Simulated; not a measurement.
Ideal-gas functions of BH3O2Si (`O[SiH]1BO1`) at 600 K and 1 bar, from a frequency run at PBE0-D4/def2-TZVP.

Molar mass 73.92 g/mol, point group C1 (symmetry number 1), electronic degeneracy 1, moments of inertia 28.476, 110.464, 111.555 u Å². Harmonic wavenumbers (cm⁻¹, unscaled): 252, 275, 286, 552, 647, 733, 742, 794, 876, 956, 1030, 1314, 2236, 2685, 3909.

Use S(trans) = R[1.5 ln M + 2.5 ln T − 1.1517]; rotational temperatures θ = 24.2544 K / I; S(rot) = R[ln(√π/σ · √(T³/θAθBθC)) + 1.5]; for each mode x = 1.438777 ν̃/T, S = R[x/(eˣ − 1) − ln(1 − e⁻ˣ)] and H = RT x/(eˣ − 1); 1 cm⁻¹ = 0.0119627 kJ/mol; R = 8.31446 J/(mol·K).

Task: By hand: the entropy, in J/(mol·K).

Result: Translation 177.1. Rotation: θ = 0.8517, 0.2196, 0.2174 K, giving 110.3. Vibration, mode by mode: 12.63, 11.93, 11.61, 6.56, 5.45, 4.62, 4.54, 4.11, 3.52, 3.03, 2.63, 1.54, 0.25, 0.10, 0.01, in all 72.5. Electronic 0.0. Sum 359.9 J/(mol·K).

Task: By hand: H − E and G − E in kJ/mol, counted from the electronic energy.

Result: Zero-point energy ½ × 17287 × 0.0119627 = 103.4; thermal vibration 25.2; translation, rotation and pV give 4 RT = 20.0. H − E = 148.6 kJ/mol, and G − E = 148.6 − 600 × 359.9/1000 = -67.3 kJ/mol.

Vibration gives 20 % of the entropy. The sum counts one conformer and one mirror image; others add a mixing term.

Wall times of runs on this molecule (7 atoms): PBE0-D4/def2-TZVP relaxation, 21 s; PBE0-D4/def2-TZVP vibrational analysis, 72 s. They ran on 2 threads of Arm Neoverse V1. The hosts were shared with other jobs. The program was a development build.
